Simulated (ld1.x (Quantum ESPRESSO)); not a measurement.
**Which change was made? (Pb, PAW)**

```
Element                 : Pb
Generator               : ld1.x (Quantum ESPRESSO) 7.5
Type                    : PAW
Functional              : PBEsol
Relativity              : non-relativistic
Frozen core             : [Xe] 4f14
Valence charge          : 14
Reference configuration : 5d10 6s1.75 6p2.25
Partial waves           : 6s (bound): rcut 1.70, rcutus 2.20 bohr; 6s channel at 0.2 Ry: rcut 1.70, rcutus 2.20 bohr; 6p (bound): rcut 2.75, rcutus 3.30 bohr; 6p channel at 1.3 Ry: rcut 2.75, rcutus 3.30 bohr; 5d (bound): rcut 1.95, rcutus 2.10 bohr; 5d channel at 1.8 Ry: rcut 1.95, rcutus 2.10 bohr; 5f channel at -0.15 Ry: rcut 2.50, rcutus 2.80 bohr; 5f channel at 2.4 Ry: rcut 2.50, rcutus 2.80 bohr
Local potential         : all-electron potential smoothed inside 1.60 bohr (lloc = -1)
Core correction         : a·sin(br)/r model core, default radius (core density twice the valence density)
Augmentation charge     : BG, radius 1.75 bohr
```

Cutoffs, loose and tight: the cutoffs (Ry, on a coarse ladder) from which the occupation-weighted sum of valence levels, in a spherical-Bessel basis at the reference potential, stays within 10 and 1 mRy of its value at 400 Ry. They do not see the model core or the augmentation charge, which bear on the density cutoff. Test errors are all-electron minus pseudo excitation energies from the reference, over the configurations 5d10 6s2 6p2; 5d10 6s2 6p1; 5d10 6s2 6p0; 5d10 6s1 6p0; 5d10 6s1 6p3; 5d10 6s2 6p2.3; 5d10 6s0 6p0; variants that change the core or the reference have their own tests. The largest error is taken over the tests solved by every variant that gives reliable tests at all, those not shown here included: 5d10 6s0 6p0; 5d10 6s1 6p0; 5d10 6s1 6p3; 5d10 6s2 6p0; 5d10 6s2 6p2; 5d10 6s2 6p2.3.

The base gives: outcome: generated; cutoff, loose: 30 Ry; cutoff, tight: 45 Ry; bound ghosts: s, p; largest test error (meV): -30.

(1) After one change the result is: outcome: generated; cutoff, loose: 30 Ry; cutoff, tight: 45 Ry; bound ghosts: none; largest test error (meV): +41. Which change was it?
A. waves 5d (bound): rcut 1.30, rcutus 1.38 bohr; 5d channel at 1.8 Ry: rcut 1.30, rcutus 1.38 bohr
B. local potential all-electron potential smoothed inside 2.58 bohr (lloc = -1)
C. waves 6s (bound): rcut 1.70, rcutus 1.88 bohr; 6s channel at 0.2 Ry: rcut 1.70, rcutus 1.88 bohr
D. fully relativistic; removed wave 5f channel at 2.4 Ry: rcut 2.50, rcutus 2.80 bohr

Answers

(1) B. The others give: waves 6s (bound): rcut 1.70, rcutus 1.88 bohr; 6s channel at 0.2 Ry: rcut 1.70, rcutus 1.88 bohr → outcome: failed: run_pseudo: Errors in PS-KS equation | waves 5d (bound): rcut 1.30, rcutus 1.38 bohr; 5d channel at 1.8 Ry: rcut 1.30, rcutus 1.38 bohr → outcome: failed: new_paw_hamiltonian: negative rho | fully relativistic; removed wave 5f channel at 2.4 Ry: rcut 2.50, rcutus 2.80 bohr → outcome: generated; bound ghosts: not determined; largest test error (meV): -72.

Cost: 5 timed runs behind this (2 unconverged or failed) lasted 0.23 to 2.9 s of wall time each (median 1.8 s), on one thread (processor not recorded).
